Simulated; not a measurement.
One start relaxed at several levels (unnamed code in def2-TZVP; correlated levels with the program's default frozen cores; the program runs unrestricted): [ZnH]+, multiplicity 3.

```xyz
2

Zn     0.4990     0.1399    -0.5215
H     -0.4990    -0.1399     0.5215
```
Charge +1, spin multiplicity 3.

MP2 started from a stationary point reached with r2SCANh/def2-TZVP; CCSD(T) started from a stationary point reached with r2SCANh/def2-TZVP. Bonds are judged by distance (1.2 times the sum of covalent radii, 1.32 for bridging hydrogen, 1.5 where pieces are held stiffly; atoms across a flat four-ring of two O, N, S or halogen bridges, and doubly bridged s-block atoms, are not joined).

The multiplicity alone is fixed; the levels may sit in different spatial states.

```json
[
 {"level": "r2SCANh", "first stationary point": "minimum", "lowering from it (kcal/mol)": "0.0", "final structure": "complex of Zn + H (closest contact Zn···H 2.9 Å, total charge +1)", "point group": "C∞v", "lowest mode (cm⁻¹)": "226", "rough cost (core-s, shared machine)": "30"},
 {"level": "CAM-B3LYP", "first stationary point": "minimum", "lowering from it (kcal/mol)": "0.0", "final structure": "complex of Zn + H (closest contact Zn···H 3.2 Å, total charge +1)", "point group": "C∞v", "lowest mode (cm⁻¹)": "148", "rough cost (core-s, shared machine)": "30"},
 {"level": "MP2", "first stationary point": "shallow minimum of a very loose contact (lowest mode 94 cm⁻¹)", "lowering from it (kcal/mol)": "0.0", "final structure": "separated Zn + H (closest contact Zn···H 3.7 Å, total charge +1)", "point group": "C∞v", "lowest mode (cm⁻¹)": "94", "rough cost (core-s, shared machine)": "20 (from a pre-relaxed start)"},
 {"level": "CCSD(T)", "first stationary point": "shallow minimum of a very loose contact (lowest mode 97 cm⁻¹)", "lowering from it (kcal/mol)": "0.0", "final structure": "separated Zn + H (closest contact Zn···H 3.6 Å, total charge +1)", "point group": "C∞v", "lowest mode (cm⁻¹)": "97", "rough cost (core-s, shared machine)": "400 (from a pre-relaxed start)"}
]
```

Which piece holds the charge and spin is not read from the run.
r2SCANh: At this level the state lies 53.4 kcal/mol above the end found at multiplicity 1.
r2SCANh, CAM-B3LYP: At the end point <S²> = 2.00.
CAM-B3LYP: At this level the state lies 55.3 kcal/mol above the end found at multiplicity 1.
MP2: At this level the state lies 47.0 kcal/mol above the end found at multiplicity 1.
MP2, CCSD(T): At the end point <S²> of the reference = 2.00.
MP2, CCSD(T): Frozen core orbitals: 5, fewer than the noble-gas cores hold.
MP2, CCSD(T): Distances between the pieces and their soft modes are only loosely converged.
CCSD(T): At this level the state lies 51.9 kcal/mol above the end found at multiplicity 1.
